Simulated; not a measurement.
The gradient vanishes at this geometry of MnH4.

```xyz
5

Mn    -0.0820    -0.0004    -0.0540
H      0.9844     0.0398     1.2244
H      1.5151     0.0336     0.4166
H     -1.2243     0.7740    -0.8097
H     -1.1932    -0.8471    -0.7773
```
Charge 0, spin multiplicity 4.

Task: A frequency calculation with r2SCAN/def2-TZVP, unrestricted follows. What does it show?

Result: Minimum. Vibrational wavenumbers (cm⁻¹): 265, 349, 421, 912, 965, 1666, 1714, 1808, 1987. The structure is a dihydride with a stretched, side-on H₂ ligand. Only multiplicities 2 and 4 were compared, not the sextet, so this quartet need not be the ground state. <S²> is 3.99 against 3.75 for a pure state.
